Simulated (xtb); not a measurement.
Input for xtb:
```
$ xtb mol.xyz --gfn 2 --chrg 1 --opt vtight --json

# file mol.xyz
3

B      0.01051762     0.02551022    -0.02329487
F      1.26903970     0.02294840     0.00987916
H     -1.23196128    -0.00925127    -0.03870650
```

Problem. What does this run give for the HOMO-LUMO gap, total energy at the end of the optimisation?

Solution. 
- HOMO-LUMO gap: 5.87 eV
- total energy at the end of the optimisation: -5.9462 Eh
